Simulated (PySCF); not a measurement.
## Telling isomers of C3H3F3O2 apart by NMR

[PySCF 2.14.0 with density-fitted response routines: spin–spin couplings from B3LYP/pcJ-1 (spin–dipole term left out of most H,H and C,H couplings); PBE0-D3(BJ)/def2-SVP structure; NMR shieldings at PBE0/pcSseg-1/GIAO; equivalent nuclei averaged; no relativistic terms; isolated molecule; one computed conformer]

Shifts are taken against calculated references (same method and geometry level): 1H (31.27 ppm) and 13C (184.41 ppm) vs TMS. Multiplet labels drop J under 1 Hz and among equivalent protons, and merge close values. Unscaled 3J(H,H) run several per cent high. One-bond C–F couplings are unscaled and too large by tens of Hz. Acid and N–H amide carbonyl carbons lie up to 10 ppm further downfield in solution (hydrogen bonding). Shifts are as computed. Against solution values, carbons near 30 ppm lie about +2 ppm off and those near 130 ppm about +5 ppm. Of 1309 compounds with measured shifts, 239 miss one by over three times the rms of a fit or turn the order of signals round; such compounds aren't used in these exercises. OH and NH positions are gas-phase values without hydrogen bonding to other molecules.

(1) Tabulate the signals of `COC(=O)C(F)(F)F`, `O=C(O)CC(F)(F)F` and their relative energies.

(2) What is the quickest way to tell COC(=O)C(F)(F)F from O=C(O)CC(F)(F)F?

Answers

(1) 
```json
{"SMILES": "COC(=O)C(F)(F)F", "carbon types": "2×C 1×CH3", "δC": "164.0, 119.4, 53.4", "δH": "3.81 (s, 3H)", "E rel. (kcal/mol)": "18.5"}
{"SMILES": "O=C(O)CC(F)(F)F", "carbon types": "2×C 1×CH2", "δC": "167.8, 128.8, 42.3", "δH": "5.99 (br s, 1H), 2.84 (q, 2H)", "E rel. (kcal/mol)": "0.0"}
```

Energies are electronic energies at PBE0/pcSseg-1 on these geometries, without zero-point or thermal terms, each for the one conformer computed, which needn't be the lowest.

(2) Both give the same number of carbon signals, but DEPT or the intensities differ. The first has a methyl carbon bonded to O (CH3) at 53.4 ppm, the second an sp3 CH2 α to a carbonyl at 42.3 ppm. Their most deshielded carbons lie at 164.0 and 167.8 ppm. In the proton spectra the most deshielded non-exchanging signals are 3.81 (s, 3H) and 2.84 (q, J = 10.1 Hz, 2H).

Wall times with 11 atoms in the input: PBE0/pcSseg-1 NMR shielding (2 runs), 14 s each; B3LYP/pcJ-1 indirect spin-spin coupling (2 runs), 50 to 51 s each. They ran on one thread (processor not recorded). Each time covers all that its run computed.
